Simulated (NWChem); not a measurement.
System: AlH3SCl2; SMILES of its parts S.[Cl][AlH][Cl]

NWChem input:

```
start job
memory heap 200 mb stack 900 mb global 1100 mb
geometry units angstroms noautoz
  Al     0.298806     0.229862     0.684940
  H      0.113905     0.132207     2.243637
  Cl    -0.291026     2.007519    -0.337859
  Cl     1.905806    -0.861047    -0.208466
  S     -1.686836    -1.214438    -0.064698
  H     -1.438029    -1.188395    -1.391218
  H     -1.145972    -2.440379     0.102782
end
basis spherical
  * library sto-3g
end
dft
  xc xtpss03 ctpss03
  iterations 150
  mulliken
end
task dft energy
```

NWChem printed, in part:

```
             Northwest Computational Chemistry Package (NWChem) 7.3.0
             --------------------------------------------------------

 C1  symmetry detected

                             Geometry "geometry" -> ""
                             -------------------------

 Output coordinates in angstroms (scale by  1.889725989 to convert to a.u.)

  No.       Tag          Charge          X              Y              Z
 ---- ---------------- ---------- -------------- -------------- --------------
    1 Al                  13.0000     0.32931145    -0.08856116     0.70116721
    2 H                    1.0000     0.08602145    -0.04901342     2.25439197
    3 Cl                  17.0000     1.40231820     1.49844733    -0.23912239
    4 Cl                  17.0000     0.48747190    -1.99933906    -0.24467571
    5 S                   16.0000    -2.00402199     0.61336305    -0.10728268
    6 H                    1.0000    -1.78573834     0.47253730    -1.43195578
    7 H                    1.0000    -2.64341161    -0.57087811     0.00348075

 Effective nuclear repulsion energy (a.u.)     315.2025466770

                                 NWChem DFT Module
                                 -----------------

 Summary of "ao basis" -> "ao basis" (spherical)
 ------------------------------------------------------------------------------
       Tag                 Description            Shells   Functions and Types
 ---------------- ------------------------------  ------  ---------------------
 Al                          sto-3g                  5        9   3s2p
 H                           sto-3g                  1        1   1s
 Cl                          sto-3g                  5        9   3s2p
 S                           sto-3g                  5        9   3s2p

            General Information
            -------------------
          SCF calculation type: DFT
          Wavefunction type:  closed shell.
          No. of atoms     :     7
          No. of electrons :    66
           Alpha electrons :    33
            Beta electrons :    33
          Charge           :     0
          Spin multiplicity:     1
          Use of symmetry is: off; symmetry adaption is: off
          Maximum number of iterations: 150
          AO basis - number of functions:    39
                     number of shells:    23
          Convergence on energy requested:  1.00D-06
          Convergence on density requested:  1.00D-05
          Convergence on gradient requested:  5.00D-04

              XC Information
              --------------
                  TPSS metaGGA Exchange Functional  1.000
             TPSS03 metaGGA Correlation Functional  1.000

             Grid Information
             ----------------
          Grid used for XC integration:  medium
          Radial quadrature: Mura-Knowles
          Angular quadrature: Lebedev.
          Tag              B.-S. Rad. Rad. Pts. Rad. Cut. Ang. Pts.
          ---              ---------- --------- --------- ---------
          Al                  1.25       88           8.0       590
          H                   0.35       45          10.0       434
          Cl                  1.00       88          11.0       590
          S                   1.00       88           9.0       590
          Grid pruning is: on
          Number of quadrature shells:   487
          Spatial weights used:  Erf1

      Superposition of Atomic Density Guess
      -------------------------------------

 Sum of atomic energies:       -1542.48055955

      Non-variational initial energy
      ------------------------------

 Total energy =   -1542.186759
 1-e energy   =   -2775.349667
 2-e energy   =     917.960362
 HOMO         =      -0.150845
 LUMO         =       0.272943

     ---------------------------------------------
      Total Density - Mulliken Population Analysis
     ---------------------------------------------

    Atom       Charge   Shell Charges
 -----------   ------   -------------------------------------------------------
    1 Al  13    11.54   2.00  1.98  5.77  0.94  0.86
    2 H    1     1.28   1.28
    3 Cl  17    17.72   2.00  2.00  5.99  1.98  5.75
    4 Cl  17    17.72   2.00  2.00  5.99  1.98  5.75
    5 S   16    15.97   2.00  2.00  5.96  1.82  4.19
    6 H    1     0.88   0.88
    7 H    1     0.88   0.88

   convergence    iter        energy       DeltaE   RMS-Dens  Diis-err
 ---------------- ----- ----------------- --------- --------- ---------
 d= 0,ls=0.0,diis     1  -1545.6109413338 -1.86D+03  4.78D-02  3.40D-01
 d= 0,ls=0.0,diis     2  -1545.6289435346 -1.80D-02  2.33D-02  3.28D-01
 d= 0,ls=0.0,diis     3  -1545.7020280609 -7.31D-02  2.07D-03  3.39D-03
 d= 0,ls=0.0,diis     4  -1545.7025892226 -5.61D-04  5.84D-04  1.71D-04
 d= 0,ls=0.0,diis     5  -1545.7026239929 -3.48D-05  1.63D-04  1.72D-05
  Resetting Diis
 d= 0,ls=0.0,diis     6  -1545.7026279699 -3.98D-06  1.60D-05  6.06D-08
 d= 0,ls=0.0,diis     7  -1545.7026279886 -1.86D-08  5.73D-06  4.81D-09

         Total DFT energy =    -1545.702627988575
      One electron energy =    -2772.489021883288
           Coulomb energy =     1013.710200151435
    Exchange-Corr. energy =     -102.126352933724
 Nuclear repulsion energy =      315.202546677003

 Numeric. integr. density =       65.999989882178

                       DFT Final Molecular Orbital Analysis
                       ------------------------------------

[...]
```

Level: TPSS/STO-3G. The geometry was optimised at B3LYP/6-31G* (spherical d).
